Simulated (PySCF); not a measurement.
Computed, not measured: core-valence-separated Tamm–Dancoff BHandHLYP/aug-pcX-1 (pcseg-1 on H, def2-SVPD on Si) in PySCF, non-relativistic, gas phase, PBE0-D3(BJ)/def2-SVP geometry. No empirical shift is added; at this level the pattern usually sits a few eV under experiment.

Main lines of an unknown, eV (oscillator strength): C K: 282.3 (0.063), 285.3 (0.014), 285.4 (0.009), 285.4 (0.008), 285.7 (0.024); N K: 395.6 (0.061), 400.0 (0.021). Listed: the first five lines at most of each edge with a tenth or more of its strongest line's intensity; roots within 0.03 eV on the same or equivalent atoms are summed. Only the lowest roots were sought, and the top ones are left out.

Question: Which candidate gives them?
A. `[H]/N=C\[SiH2]C(C)C`
B. `C1C(C1)CN[SiH3]`
C. `CN(C)[SiH]1CC1`
D. `C[C@H]1CC[SiH2]N1`

Answer: A. 

- `[H]/N=C\[SiH2]C(C)C`: C K: 282.3 (0.063), 285.3 (0.014), 285.4 (0.009), 285.4 (0.008), 285.7 (0.024); N K: 395.6 (0.061), 400.0 (0.021). First C line listed at 282.3 eV, hole on the C=N carbon (1s→π*); first N line listed at 395.6 eV, hole on the C=N nitrogen.
- `[SiH3]NCC1CC1`: C K: 285.6 (0.016), 285.7 (0.022), 286.0 (0.015), 286.0 (0.024), 286.4 (0.020); N K: 399.1 (0.012), 400.2 (0.025), 400.8 (0.003), 400.9 (0.009), 401.2 (0.005). First C line listed at 285.6 eV, hole on the three-membered-ring carbon; first N line listed at 399.1 eV, hole on the silicon-bound nitrogen.
- `CN(C)[SiH]1CC1`: C K: 285.0 (0.052), 285.5 (0.034), 285.7 (0.044), 286.2 (0.023), 286.3 (0.016); N K: 400.0 (0.013), 400.4 (0.002), 401.2 (0.003), 401.4 (0.011), 401.5 (0.008). First C line listed at 285.0 eV, hole on the sp3 carbon bound to silicon; first N line listed at 400.0 eV, hole on the silicon-bound nitrogen.
- `C[C@H]1CC[SiH2]N1`: C K: 285.1 (0.010), 285.2 (0.010), 285.6 (0.013), 285.6 (0.017), 285.7 (0.025); N K: 399.0 (0.012), 399.9 (0.015), 400.6 (0.009), 400.7 (0.010), 401.3 (0.006). First C line listed at 285.1 eV, hole on the sp3 carbon bound to silicon; first N line listed at 399.0 eV, hole on the silicon-bound nitrogen.

One conformer each; other structures than these candidates weren't tested.

Conformer computed: `[H]/[N:6]=[CH:5]\[SiH2:4][CH:2]([CH3:1])[CH3:3]`: C1–C2–Si4–C5 -58°, C2–Si4–C5–N6 113°.

Run times: 4 timed runs behind this (inputs of 17 atoms) took 40 to 68 s of wall time each, on one thread of Arm Neoverse N1 or Intel Xeon at 2.7 GHz (where recorded). Some hosts were shared, so the times are rough.
